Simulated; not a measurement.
The numbers below are computed, except where a source is named.
Removal energies from the californium ion Cf11+, [Hg] 5f7, by Delta-SCF beside the eigenvalue of the level emptied. Level of theory: non-relativistic Kohn-Sham, PBE, spin-polarised, spherical densities, point nucleus (a radial shooting solver on a logarithmic mesh with Libxc functionals). Open shells are filled with parallel spins first.

removed from,final configuration,Delta-SCF (eV),-eigenvalue (eV)
5f,[Hg] 5f6,188.89,177.61
6s,[Xe] 4f14 5d10 5f7 6s1,189.92,182.17
5d,[Xe] 4f14 5d9 5f7 6s2,309.45,296.86
5p,[Kr] 4d10 4f14 5s2 5p5 5d10 5f7 6s2,413.74,400.49

Time and hardware: 5 timed runs behind this took 0.48 to 0.5 s of wall time each (median 0.5 s), on one thread (processor not recorded).
